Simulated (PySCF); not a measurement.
Structure with atom numbers: `[F:1][c:2]1[cH:3][cH:4][cH:5][n:6][cH:7]1`; H(Xn) means a hydrogen on atom n.

Non-relativistic, one computed conformer, isolated molecule. Shieldings: GIAO PBE0/pcSseg-1; geometry from GFN2-xTB; PySCF.

Referencing at the same level of theory: 13C (σref 186.93) against TMS.

Do the 13C shifts follow the atomic charges (in e)? Tabulate both.

Results:


```
atoms  hybridisation  δ (ppm)  σ para (ppm)  Hirshfeld    IAO  Mulliken  ESP-fitted
   C2            sp2    169.3          -237      +0.09  +0.27     +0.22       -0.05
   C5            sp2    151.1          -215      +0.01  -0.02     +0.15       +0.45
   C7            sp2    144.5          -210      -0.00  -0.05     +0.10       +0.37
   C4            sp2    129.3          -200      -0.04  -0.17     -0.16       -0.55
   C3            sp2    128.7          -197      -0.05  -0.17     -0.08       +0.14
```

Correlation coefficients of δ with charge over these carbons: Hirshfeld +0.99, IAO +0.97, Mulliken +0.93, ESP-fitted +0.29; with the paramagnetic shielding -0.99. With so few points these coefficients are fragile. Charge is one influence among several: hybridisation and low-lying excitations act through the paramagnetic term.

Shifts are as computed. Against solution values, carbons near 30 ppm lie about +3 ppm off and those near 130 ppm about +5 ppm. Of 246 compounds with measured shifts, 49 miss one by over three times the rms of a fit or turn the order of signals round; such compounds aren't used in these exercises.

Timing: the PBE0/pcSseg-1 NMR shielding run behind this (11 atoms in its input) took 16 s (wall time) on one thread (processor not recorded).
